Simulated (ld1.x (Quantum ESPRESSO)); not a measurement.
Er TM semilocal: all-electron and pseudo phase curves

```json
{
  "Element": "Er",
  "Generator": "ld1.x (Quantum ESPRESSO) 7.5",
  "Type": "norm-conserving Troullier–Martins (semilocal form)",
  "Functional": "PBE",
  "Relativity": "scalar-relativistic",
  "Frozen core": "[Kr] 4d10",
  "Valence charge": "22",
  "Reference configuration": "4f12 5s2 5p6 5d1 6s1 6p0",
  "Partial waves": "5s (bound): rc 1.65 bohr; 5d (bound): rc 2.95 bohr; 4f (bound): rc 1.15 bohr; 5p (bound): rc 1.45 bohr",
  "Local potential": "the p channel",
  "Core correction": "a·sin(br)/r model core inside 0.65 bohr"
}
```

Occupied shells without a wave of their own: 6s. They enter only through the test configuration that unscreens the potential, and ld1.x also counts them in the model core charge.

The phase is arctan(r·u′/u) with u = r·R(r), unwrapped; energies in Ry, scanned from -6 to 5 Ry. A pole is an energy at which the radial function vanishes at the test radius. The pseudo phase is shifted by a multiple of π to meet the all-electron one at the reference energy, and phase errors are pseudo minus all-electron; the curves can meet again beyond the range given. Levels narrower than the energy grid can be missing from the lists of poles.

Q: For each channel, where are the poles, and over which energies does the pseudopotential scatter like the atom?

A:

```tsv
channel	radius (bohr)	reference energy (Ry)	poles, all-electron	poles, pseudo	unbroken range about the reference energy with phases within 0.05 rad	phase error 1 Ry above the reference energy (rad)
s	3.20	-3.77	-3.76, 1.54	-3.76, 1.28	below -0.6	-0.000
p	3.20	-1.90	-1.84, 2.70	-1.84, 2.65	below 4.8	-0.000
d	3.20	-0.06	0.55, 4.82	0.56, 4.89	below 1.9	+0.005
f	3.20	-0.20	-0.18, 3.04	-0.18, 3.10	below 4.4	+0.003
```

ld1.x takes every shell without a wave as core, so the model core holds the 6s electrons as well and exchange and correlation see them twice. This cancels in the reference configuration, but the file is broken for other ones, and its errors say nothing about a proper core correction.

Phases in the f channel:

```tsv
E (Ry)	all-electron	pseudo
-6.00	1.449	1.449
-5.48	1.444	1.444
-4.96	1.439	1.439
-4.44	1.432	1.432
-3.92	1.425	1.425
-3.40	1.416	1.416
-2.88	1.405	1.405
-2.36	1.391	1.391
-1.84	1.374	1.374
-1.32	1.350	1.350
-0.80	1.314	1.314
-0.28	1.179	1.179
0.24	-1.927	-1.927
0.76	-2.129	-2.126
1.28	-2.878	-2.855
1.80	-4.192	-4.173
2.32	-4.545	-4.535
2.84	-4.678	-4.669
3.36	-4.762	-4.752
3.88	-4.846	-4.828
4.40	-4.981	-4.936
4.92	-5.437	-5.209
```

Time and hardware: the calculation behind this took 3.1 s of wall time on one thread (processor not recorded).
